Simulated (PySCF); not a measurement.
In(F)(Cl)2(SH2) (Cl₂FH₂InS), SMILES S.[In]([Cl])([Cl])[F] (of its parts, which are bonded in the computed structure), neutral, multiplicity 1.

The structure is a stationary point at B3LYP-D3(BJ)/def2-SVP. The structure was generated by enumeration; whether it is a known compound was not checked. The def2 effective core potentials stand for the cores of In; spin–orbit coupling is left out.

All values below come from PySCF with C-PCM-M06-2X/def2-SVP.

The values are the electrostatic part of the solvation free energy, E(continuum) − E(gas) at the gas-phase geometry, in a cavity of scaled van der Waals radii (PySCF's table); cavitation and dispersion terms are not included. A continuum can't describe solvent molecules that bind to the metal. In vacuum the orbital gap is 9.03 eV. The dipole moment in vacuum is 3.89 D.

Computed values in water (ε = 78.36), n-hexane (ε = 1.88), dimethylsulfoxide (ε = 46.83):
```
solvent                ε  ΔG(elec) (kcal/mol)  dipole (D)  gap (eV)
-----------------  -----  -------------------  ----------  --------
water              78.36                -12.8        4.72      8.92
n-hexane            1.88                 -5.7        4.24      9.06
dimethylsulfoxide  46.83                -12.6        4.71      8.92
```
